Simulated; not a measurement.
Species: the actinium ion Ac+. Configuration: [Rn] 7s2. Calculated with a radial shooting solver on a logarithmic mesh with Libxc functionals: scalar-relativistic Kohn-Sham, r2SCAN, spin-polarised, spherical densities, finite nucleus; meta-GGA in the generalised Kohn-Sham scheme; Fermi nuclear charge, rms radius 5.6697 fm.

Radial electron density D(r) = 4 pi r^2 rho(r):

r (bohr),D(r) (e/bohr)
0.000662,10.50
0.0007768,13.14
0.0009116,16.38
0.001061,20.11
0.001245,24.83
0.001462,30.48
0.001715,37.15
0.002013,44.92
0.002362,53.79
0.002772,63.71
0.003227,73.93
0.003787,85.22
0.004444,96.55
0.005215,107.2
0.00612,116.4
0.007181,123.2
0.008427,126.8
0.009811,127.0
0.01151,123.9
0.01351,118.8
0.01586,113.9
0.01861,112.2
0.02183,116.3
0.02562,127.5
0.02983,143.3
0.035,160.6
0.04108,171.8
0.04821,171.5
0.05657,159.7
0.06639,144.2
0.0779,136.4
0.09069,142.5
0.1064,157.7
0.1249,165.5
0.1466,152.7
0.172,124.3
0.2018,101.6
0.2369,100.5
0.2757,112.4
0.3236,116.1
0.3797,98.50
0.4456,69.56
0.5229,47.28
0.6137,37.90
0.7202,34.43
0.8384,29.38
0.9839,21.61
1.155,14.70
1.355,10.55
1.59,8.190
1.866,6.156
2.19,4.106
2.549,2.529
2.991,1.520
3.51,1.027
4.119,0.7246
4.834,0.4494
5.673,0.2189
6.657,0.07845
7.75,0.02136
9.095,0.003714
10.67,0.0004211

D(r) has 4 maxima, at r = 0.00913, 0.0445, 0.124, 0.308 bohr, and minima at 0.0182, 0.0785, 0.220 bohr, inside which lie 1.85, 10.89, 30.13 electrons.

The calculation behind this took 0.33 s on one thread (processor not recorded).
